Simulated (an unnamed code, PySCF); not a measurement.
C3H7BO, singlet, at a GFN2-xTB geometry, with bond 10-7 at 1.8 times its length. Base run: CASSCF(6,5)/STO-3G in PySCF.

PySCF was given this input:
```python
from pyscf import gto, scf, mcscf
import numpy

mol = gto.Mole()
mol.atom = '''
    B    -0.23676545    0.16586191    0.35644781
    C    -1.72048886    0.14922146    0.94129572
    H    -2.03806660   -0.86830578    1.16122290
    H    -2.42830576    0.53755004    0.21137134
    H    -1.83583540    0.73345215    1.85347852
    C     0.08925810   -0.62613509   -0.95843104
    C     1.28487250   -0.64835587   -1.53708201
    H    -0.71077074   -1.18968312   -1.42705915
    H     1.49052508   -1.19798651   -2.44355095
    H     2.77368452    0.33082676   -0.76991072
    O     0.76540987    0.83699188    0.94419436
    H     0.54916109    1.31571119    1.74492309
'''
mol.basis = 'sto-3g'
mol.verbose = 4
mol.build()

mf = scf.RHF(mol)
mf.kernel()
mc = mcscf.CASSCF(mf, 5, 6)
mc.fix_spin_(ss=0.0)
mc.kernel()
occ = numpy.linalg.eigvalsh(mc.fcisolver.make_rdm1(mc.ci, mc.ncas, mc.nelecas))[::-1]
ss = mc.fcisolver.spin_square(mc.ci, mc.ncas, mc.nelecas)[0]
print('natural occupations', occ.round(4), ' <S^2>', round(ss, 4))
```

Programs used: unnamed code, PySCF; a row that names a program was run with it.

Variants of this job, named by their change:

```csv
change,ΔE vs base (kcal/mol),natural occupations,<S^2> of the state
base,0.000,2.00 1.88 1.73 0.27 0.13,0.00
orbitals = fixed (CASCI),?,2.00 1.96 1.78 0.22 0.04,0.00
"active space = 8 electrons, 9 orbitals",-20.90,1.99 1.98 1.88 1.73 0.27 0.12 0.02 0.01 0.00,0.00
"active space = 10 electrons, 8 orbitals",-7.41,2.00 2.00 1.99 1.88 1.73 0.27 0.12 0.01,0.00
"active space = 6 electrons, 8 orbitals",?,?,0.00
code = unnamed,0.014,-,-
"code = unnamed; correction = SC-NEVPT2, all electrons",-125.3,-,-
"active space = 4 electrons, 4 orbitals",1.72,1.87 1.73 0.27 0.13,0.00
fix_spin_ = off,0.000,2.00 1.88 1.73 0.27 0.13,0.00
solver = newton,0.000,2.00 1.88 1.73 0.27 0.13,0.00
orbitals = fixed (CASCI); correction = SC-NEVPT2,?,2.00 1.96 1.78 0.22 0.04,0.00
```

Question: Fill in the missing entries.

Answer: 
- orbitals = fixed (CASCI), ΔE vs base (kcal/mol): 31.57
- active space = 6 electrons, 8 orbitals, ΔE vs base (kcal/mol): -16.53
- active space = 6 electrons, 8 orbitals, natural occupations: 1.98 1.88 1.73 0.27 0.11 0.02 0.00 0.00
- orbitals = fixed (CASCI); correction = SC-NEVPT2, ΔE vs base (kcal/mol): -123.1

Active orbitals are taken around the Fermi level unless the row says otherwise; CASSCF can end in different local minima, and two programs can end on different orbitals. State-averaged rows give the lowest state.
